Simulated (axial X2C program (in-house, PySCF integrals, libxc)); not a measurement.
**Excited states of LvCl⁺ by EOM-EE-CCSD**

Computed with an axial X2C code built on PySCF integrals: two-component X2C with atomic mean-field Coulomb and Gaunt terms, Gaussian nuclei, basis Lv dyall-acv3z, Cl dyall-av3z with contracted cores.

R = 2.570 Å (near the PBE0 minimum at charge 1 of the determinant lowest at the starting distance; the state shown can have its own minimum elsewhere).

Vertical excitation energies from the closed-shell determinant state of LvCl⁺:

```csv
Ω,excitation (eV),cm⁻¹,hole of the leading pair,particle of the leading pair,weight of the pair (for Ω = 0 its time-reversed partner can hold as much again),singles weight
1,3.208,25875,"47% Cl pπ, 32% Cl pσ, 12% Lv pπ",87% Lv pπ,0.92,0.92
2,3.315,26735,"49% Cl pπ, 32% Cl pσ, 10% Lv pπ",87% Lv pπ,0.91,0.91
0⁻,3.510,28312,89% Cl pπ,"86% Lv pπ, 6% Cl pπ",0.45,0.92
3,3.518,28372,89% Cl pπ,"86% Lv pπ, 6% Cl pπ",0.91,0.92
```

This point took 36 s on 1 thread of Arm Neoverse V1 (shared host).

Reference electrons by ω block (each with its −ω partner): 1/2: 37, 3/2: 19, 5/2: 8, 7/2: 2. 12 electrons of LvCl⁺ correlated (inner shells frozen), 88 natural virtual spinors (a truncated set); levels can be off by some tenths of an eV. Roots sought by Ω: (0: 5, 1: 4, 2: 3, 3: 1); rows need 60 % singles weight and stop where some Ω has no more roots. Missing are any skipped roots, higher Ω and states of a further excitation; these come out far too high here and may in truth be low or lowest. T1 of the reference 0.019 (Lee–Taylor). Number of frozen shells: Lv 6 s, 5 p, 4 d, 2 f; Cl 2 s, 1 p.
